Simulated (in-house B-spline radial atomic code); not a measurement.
# Binding energies in the seaborgium ion Sg⁷⁺

NIST's tabulated ground configuration is [Rn] 5f13; each binding energy is the energy of the ion with one electron taken from that subshell, relaxed, less that of the parent. Method: Dirac-Hartree-Fock, average of configuration, Fermi nucleus of rms radius 5.96664 fm. Calculated with an all-electron radial atomic-structure program (B-spline basis). Energies include first-order Breit, QED and recoil terms.

```
subshell  X-ray name  binding energy (eV)  -ε (eV)  relaxation (eV)
      2s          L1              32923.9  33180.8             70.5
   2p1/2          L2              31891.6  32161.6             77.7
   2p3/2          L3              24022.6  24184.7             67.8
      3s          M1               8833.6   8914.8             40.3
   3p1/2          M2               8357.2   8441.1             42.4
   3p3/2          M3               6465.2   6521.9             37.0
   3d3/2          M4                 5741   5797.0             41.3
   3d5/2          M5               5399.4   5449.3             39.7
      4s          N1               2550.1   2580.4             19.4
   4p1/2          N2               2324.5   2354.9             19.8
   4p3/2          N3               1793.6   1814.9             17.0
   4d3/2          N4                 1444   1464.2             17.6
   4d5/2          N5               1353.4   1371.7             16.8
      5s          O1                705.8    716.3              7.7
   5p1/2          O2                607.6    617.7              7.4
   5p3/2          O3                  465    471.7              5.8
   5d3/2          O4                320.2    325.7              5.1
   5d5/2          O5                299.1    303.9              4.7
      6s          P1                192.3    194.2              1.3
   6p1/2          P2                156.3    157.9              1.1
      5f           -                129.3    132.3              3.1
   6p3/2          P3                126.3    127.1              0.7
```

Relaxation = -ε minus the binding energy without Breit, QED and recoil terms.

Emission lines follow as differences of binding energies, with λ = 12398.42 eV·Å / E:

```csv
line,holes,energy (eV),wavelength (Å)
L3-M5,2p3/2 → 3d5/2,18623.2,0.66575
L2-M4,2p1/2 → 3d3/2,26150.6,0.47412
L1-M3,2s → 3p3/2,26458.7,0.4686
L3-M1,2p3/2 → 3s,15189.0,0.81628
L2-N4,2p1/2 → 4d3/2,30447.6,0.40721
```

(1) What does it cost to remove both a 2p3/2 and a 6s electron?

(2) What does it cost to remove both a 2p3/2 and a 4d3/2 electron?

(3) What does it cost to remove both a 2p1/2 and a 3d3/2 electron?

## Answers

(1) 24238 eV, which is 23.05 eV more than the two single binding energies together.

(2) 25537 eV, which is 70.44 eV more than the two single binding energies together.

(3) 37809 eV, which is 176.5 eV more than the two single binding energies together.

Cost: 39 timed runs behind this took 1.5 to 1.9 s of wall time each (median 1.6 s), on one thread (processor not recorded).
